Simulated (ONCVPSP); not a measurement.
# potassium: excitation energies, all-electron against ONCV

* Element: potassium
* Generator: ONCVPSP 4.0.1
* Type: optimised norm-conserving Vanderbilt (ONCV)
* Functional: PBE
* Relativity: scalar-relativistic
* Frozen core: [Ne]
* Valence charge: 9
* Reference configuration: 3s2 3p6 4s0.5 (charge +0.5)
* Partial waves: 3s+4s: rc 2.40 bohr, ncon 4, nbas 7, qcut 5.4 1/bohr, 2 projectors; 3p: rc 1.35 bohr, ncon 4, nbas 8, qcut 6.8 1/bohr, 1 projector; d scattering state at 0.43 Ha: rc 2.35 bohr, ncon 4, nbas 7, qcut 4.5 1/bohr, 3 projectors, debl 3 Ha
* Local potential: polynomial inside 1.25 bohr (lpopt 5, dvloc0 -1 Ha)
* Core correction: polynomial model core, fcfact 0.98

In the d channel the program set the typed energies aside and used 0.050, 3.050, 6.050 Ha.

Energies are relative to the spin-unpolarised reference configuration 3s2 3p6 4s0.5; without spin polarisation the order of configurations can differ from experiment.

```tsv
valence configuration	charge	ΔE all-electron (eV)	error AE − PS (meV)
3s2 3p6 4s1	0	-1.641	0.0
3s2 3p6 4s0	+1	2.672	-0.1
3s2 3p6 4s0 4p1	0	-0.089	+2.1
3s2 3p6 3d1 4s0	0	0.815	+0.3
```

Cost: the ONCVPSP run behind this took 4.8 s on one thread (processor not recorded).
